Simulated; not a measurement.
Problem. Coulomb parameter of the 4f shell of the promethium ion Pm3+ in the model configuration [Xe] 4f2.5 6s1.5, as a second difference U = [E(n + 0.25) + E(n - 0.25) - 2 E(n)] / (0.25)^2 with all orbitals relaxed. "Bare": the charge of the atom changes with n. "Screened": the 6s shell takes up the change at fixed total charge, which measures U(4f,4f) + U(6s,6s) - 2 U(4f,6s). All-electron calculation, scalar-relativistic Kohn-Sham, PBE, spin-unpolarised, spherical densities, point nucleus. Program: a radial shooting solver on a logarithmic mesh with Libxc functionals. Estimate both.

Solution. U(bare) = 20.138 eV, U(screened by 6s) = 8.937 eV, against the Slater integral F0(4f,4f) = 29.408 eV with frozen orbitals.

Time and hardware: 5 timed runs behind this needed 0.15 to 0.16 s of wall time each (median 0.15 s), on one thread (processor not recorded).
